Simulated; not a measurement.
Species: Cl+. Configuration: [Ne] 3s1 3p5 (not the ground configuration).

All-electron calculation, scalar-relativistic Kohn-Sham, r2SCAN, spin-polarised, spherical densities, finite nucleus; open shells are filled with parallel spins first; meta-GGA in the generalised Kohn-Sham scheme; Fermi nuclear charge, rms radius 3.3654 fm. Program: a radial shooting solver on a logarithmic mesh with Libxc functionals.

Energy parts (eV):
part                      energy
total                 -12534.480
kinetic                12591.979
electron-nucleus      -29686.573
Hartree                 5317.803
exchange-correlation    -757.688

Orbitals (lengths in bohr, moments of r in powers of bohr; <r^-3> diverges for s and p1/2):
orbital	occ.	eigenvalue (eV)	<r^4>	<r^-3>	<r>
1s up	1	-2780.560	0.0003214	-	0.09097
1s down	1	-2779.994	0.0003213	-	0.09097
2s up	1	-272.3239	0.09762	-	0.4422
2s down	1	-271.9374	0.09687	-	0.4424
2p up	3	-209.2234	0.09032	102.7	0.4059
2p down	3	-208.6125	0.08924	102.5	0.4060
3s up	1	-35.1566	10.22	-	1.476
3s down	0	-31.5290	11.79	-	1.518
3p up	3	-21.5933	18.18	8.948	1.662
3p down	2	-18.5962	22.99	8.137	1.742

The highest occupied level is 3p down at -18.596 eV. The configuration is held as typed, so some empty levels lie below it. The spin density at the nucleus is 14.84 e/bohr^3 (1s 0.09, 2s 0.45, 3s 14.30). Spin moment in Bohr magnetons: 2. Summed over all electrons, <r^2> = 21.12 bohr^2, which gives a Langevin (diamagnetic) susceptibility term of -16.7 x 10^-6 cm^3/mol. The electron density at the nucleus is 3588 e/bohr^3 (large components only). The density falls to 0.001 e/bohr^3 at r = 3.59 bohr.

The calculation behind this took 0.18 s (wall time) on one thread (processor not recorded).
